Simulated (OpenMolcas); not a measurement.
Pa4+: ligand-field states by method

Pa4+ with 6 ligands (chloride) in trigonal prismatic coordination (D3h) at 2.52 Å, a polar angle of 55.0° against the regular 49.1°. A charge of +0.333 e stands 3.2 Å behind each ligand. Ligand basis ANO-RCC-VDZP.
```
Pa    0.0000    0.0000    0.0000
Cl    2.0641    0.0000    1.4457
Cl   -1.0320    1.7875    1.4457
Cl   -1.0320   -1.7875    1.4457
Cl    2.0641    0.0000   -1.4457
Cl   -1.0320    1.7875   -1.4457
Cl   -1.0320   -1.7875   -1.4457
```

```json
{
 "Program": "OpenMolcas 26.06",
 "Basis": "ANO-RCC-VDZP [8s7p5d3f1g]",
 "Scalar Hamiltonian": "DKH2, point nucleus",
 "Active space": "1 electron in 7 orbitals (5f)",
 "State averaging": "2S+1 = 2 odd, 7 roots",
 "Spin-orbit coupling": "RASSI with atomic mean-field integrals over the reference wave functions"
}
```

I. CASSCF
II. SS-CASPT2, IPEA 0.25 Eh, imaginary shift 0.1 Eh (closed shells correlated: 6s 6p and the ligand valence shells)

Spin-free states (labels of D3, the rotations of D3h) in cm-1, each column counted from its own energy of the first state listed:

```
State  Degeneracy     I    II
  2A1           1     0     0
  2A2           1  1126  1730
   2E           2  1859  2100
  2A2           1  2742  3480
   2E           2  2931  3360
```

From I to II, I's first state of the same spin (2A2) moves from 1126 to 1730 cm-1, by about +600 cm-1.

With spin-orbit coupling the lowest J multiplet is 1870 (I), 1986 (II) cm-1 wide, a factor of 1.06 from I to II.

χT at 300 K: I 0.50, II 0.47 cm3 K/mol.

Over all roots computed the reference weight is 0.66 in II; a low but even weight reflects the number of correlated electrons. Splittings of an f shell from a small cluster at a set distance can be off by tens of per cent, mostly too small (holds for II). The distance lies 5 % under the 2.66 Å that this model takes as the normal distance (a Shannon-type radius plus a fixed donor radius); by an R⁻⁵ law this alone changes a d-shell field by about +31 %. No measured value stands beside these numbers; the geometry was imposed, not optimised, and the real ion may take another.

Cost: of two timed runs behind this (inputs of 7 atoms), the shorter needed 2 min of wall time and the longer 3.1 min, on one thread of Arm Neoverse V1. Launch command: `OMP_NUM_THREADS=1 MOLCAS_MEM=2457 MOLCAS_PROJECT=a pymolcas a.inp > a.log`. The hosts were shared, so the times are rough.
